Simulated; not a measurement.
An input meant for Co(trop)3 (C21H15CoO6) (charge 0, singlet).

```yaml
crystal:
  periodic: [false, false, false]
  atoms:
    - {symbol: Co, position_ang: [-0.006523, -0.003073, 0.009035]}
    - {symbol: O, position_ang: [0.158456, -0.004448, 3.554538]}
    - {symbol: C, position_ang: [2.442123, -0.019067, 4.382192]}
    - {symbol: C, position_ang: [2.860807, -0.018739, 7.019197]}
    - {symbol: C, position_ang: [5.111332, -0.036473, 8.382985]}
    - {symbol: C, position_ang: [7.612752, -0.057373, 7.526740]}
    - {symbol: C, position_ang: [8.435256, -0.067643, 5.013974]}
    - {symbol: C, position_ang: [7.041322, -0.061279, 2.781882]}
    - {symbol: C, position_ang: [4.399068, -0.039558, 2.398716]}
    - {symbol: O, position_ang: [3.540773, -0.032315, 0.126290]}
    - {symbol: H, position_ang: [1.096116, -0.002644, 8.099557]}
    - {symbol: H, position_ang: [4.874462, -0.031448, 10.440482]}
    - {symbol: H, position_ang: [9.084663, -0.067167, 8.979024]}
    - {symbol: H, position_ang: [10.489305, -0.084501, 4.749420]}
    - {symbol: H, position_ang: [8.097854, -0.073040, 1.002787]}
    - {symbol: O, position_ang: [-3.552650, 0.152997, 0.017378]}
    - {symbol: C, position_ang: [-4.385870, 2.434716, 0.027625]}
    - {symbol: C, position_ang: [-7.023845, 2.847212, 0.030029]}
    - {symbol: C, position_ang: [-8.392863, 5.094655, 0.041488]}
    - {symbol: C, position_ang: [-7.542536, 7.598145, 0.051727]}
    - {symbol: C, position_ang: [-5.031726, 8.426695, 0.056785]}
    - {symbol: C, position_ang: [-2.796428, 7.037992, 0.054630]}
    - {symbol: C, position_ang: [-2.407159, 4.396537, 0.042291]}
    - {symbol: O, position_ang: [-0.132708, 3.543690, 0.038595]}
    - {symbol: H, position_ang: [-8.100175, 1.080015, 0.021496]}
    - {symbol: H, position_ang: [-10.449801, 4.852958, 0.039826]}
    - {symbol: H, position_ang: [-8.998313, 9.066627, 0.056858]}
    - {symbol: H, position_ang: [-4.772023, 10.481420, 0.065179]}
    - {symbol: H, position_ang: [-1.019735, 8.098576, 0.061487]}
    - {symbol: O, position_ang: [-0.004229, -3.548992, -0.149323]}
    - {symbol: C, position_ang: [-0.018608, -4.380809, -2.431499]}
    - {symbol: C, position_ang: [-0.007329, -7.018506, -2.845541]}
    - {symbol: C, position_ang: [-0.024818, -8.386393, -5.093612]}
    - {symbol: C, position_ang: [-0.057467, -7.534781, -7.596473]}
    - {symbol: C, position_ang: [-0.081298, -5.023563, -8.423437]}
    - {symbol: C, position_ang: [-0.078979, -2.788992, -7.033495]}
    - {symbol: C, position_ang: [-0.049268, -2.400996, -4.392028]}
    - {symbol: O, position_ang: [-0.045410, -0.127004, -3.537914]}
    - {symbol: H, position_ang: [0.018310, -8.095737, -1.079043]}
    - {symbol: H, position_ang: [-0.010001, -10.443411, -4.853086]}
    - {symbol: H, position_ang: [-0.064813, -8.989743, -9.065751]}
    - {symbol: H, position_ang: [-0.106674, -4.762752, -10.477880]}
    - {symbol: H, position_ang: [-0.101331, -1.011806, -8.093055]}
basis:
  gaussian: {orbitals: def2-SVP, fitting: {mean_field: def2-universal-jkfit}}
hamiltonian: {xc: {name: HF}}
scf: {omitted_lower_state_checks: [starts]}
```

```sh
$ dft run in.yaml --threads 4 --pin off --events-out ev --progress --plain --max-ram 46080MiB --backend cuda --devices 0, --max-vram 37GiB
```

Shortened log:

```
Functional definition: HF
2571 factors; integrals over basis functions are off by at most 5.6e-1 eV
mean field evaluation 1: about -71053.3716 eV, gradient 2.6e2 eV
mean field evaluation 2: about -62402.7714 eV, gradient 6.7e2 eV
mean field evaluation 4: about -71234.9768 eV, gradient 1.9e2 eV
mean field evaluation 8: about -71234.9787 eV, gradient 1.9e2 eV
mean field evaluation 16: about -71416.6022 eV, gradient 1.9e1 eV
mean field evaluation 32: about -71419.2476 eV, gradient 9.5e-3 eV
mean field -71419.24761772 eV, -2624.6089402465 hartree, gradient 7.9e-6 eV, S^2 0.000000; 0 other end points of the search recorded, 0 dependent functions left out
reference -71419.24761772 eV, -2624.6089402465 hartree; 108, 108 occupied and 376, 376 virtual orbitals, 2571 factors
Total energy: -71419.24761772 eV, -2624.6089402465 hartree
Checks for a lower state left out: starts
```

In this input the coordinates are in bohr but typed as ångström. The run converged. The result belongs to that input, not to the species as meant.

The restricted singlet is unstable towards broken spin symmetry in Hartree–Fock (as tested in another run); at RHF/def2-SVP this wasn't settled.

The run behind this (43 atoms in its input) took 10 s of wall time on one NVIDIA H100 GPU, with 4 threads of AMD EPYC 7R13. The host and GPU were shared with other jobs. The program was a development build.
